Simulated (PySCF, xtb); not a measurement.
chloro(chlorosilylmethyl)silane (CH₆Cl₂Si₂), SMILES Cl[SiH2]C[SiH2]Cl.

GFN2-xTB (xtb) at its own geometry gives an orbital gap of 5.62 eV and a dipole moment of 1.92 D.

Geometry optimised at PBE0-D3(BJ)/def2-SVP. Other conformers were not sampled.

Q: What does B3LYP/def2-TZVP in PySCF give? (An estimate is asked for; the answer gives what the named calculation found.)

A: gap 8.06 eV (levels -8.42 and -0.35 eV), dipole 1.66 D.
